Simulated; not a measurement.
Reactions of CH7BClNSi (`[SiH3]NCBCl`).

Gas-phase electronic energies from the program, PBE0-D4/def2-TZVP geometries. CCSD(T)/CBS adds triple-zeta CCSD(T) − MP2 to the extrapolated MP2 energy (def2 sets, frozen cores). This one scheme is used for every species. def2 core potentials past Kr. For Br, Ge, Te outer-core shells are correlated without core-valence functions, which leaves a few kJ/mol of doubt a bond. Scalar relativity is left out up to krypton. One conformer a species, not always the lowest.

| reaction | CCSD(T)/CBS(def2) (eV) |
| --- | --- |
| `[SiH3]NCBCl` + `CCO` → `CCOBCl` + `CN[SiH3]` | -1.53 |
| `[SiH3]NCBCl` + H₂Te → `ClB[TeH]` + `CN[SiH3]` | ? |
| `[SiH3]NCBCl` + `C=CN[SiH2]Cl` → `C=CN([SiH3])[SiH2]Cl` + `NCBCl` | -0.02 |
| `[SiH3]NCBCl` + `[CH3][GeH2][Cl]` → `[CH3][GeH]([SiH3])[Cl]` + `NCBCl` | 0.19 |
| `[SiH3]NCBCl` + H₂S → `SCBCl` + `N[SiH3]` | -0.34 |
| `[SiH3]NCBCl` + `O[SiH3]` → `[SiH3]BCl` + `OCN[SiH3]` | 1.68 |
| `[SiH3]NCBCl` + HBr → `ClBBr` + `CN[SiH3]` | -0.83 |
| `[SiH3]NCBCl` + `CCO` → `BCN[SiH3]` + `CC(O)Cl` | ? |
| `[SiH3]NCBCl` + `CC1BC1` → `CC1([SiH3])BC1` + `NCBCl` | ? |
| `[SiH3]NCBCl` + `C=CCO` → `OCBCl` + `C=CCN[SiH3]` | -0.05 |

(1) Fill in the missing values. (Best estimate.)

Largest T1 diagnostic: 0.014, for `ClB[TeH]`.

## Answers

(1) The program gave: `[SiH3]NCBCl` + H₂Te → `ClB[TeH]` + `CN[SiH3]`: -0.67 eV; `[SiH3]NCBCl` + `CCO` → `BCN[SiH3]` + `CC(O)Cl`: +1.35 eV; `[SiH3]NCBCl` + `CC1BC1` → `CC1([SiH3])BC1` + `NCBCl`: +0.22 eV.

Wall times of runs on species here (2 to 14 atoms): PBE0-D4/def2-TZVP relaxation (26 runs), 0.6 s to 2 min each on 2 to 4 threads, plus one NVIDIA H100 GPU for one of the runs; PBE0-D4/def2-TZVP vibrational analysis (23 runs), 1.5 s to 4.2 min each on 2 to 4 threads. They ran on various AMD EPYC, Arm Neoverse and Intel Xeon processors (where recorded). Some hosts and some GPUs were shared, and the program was a development build.
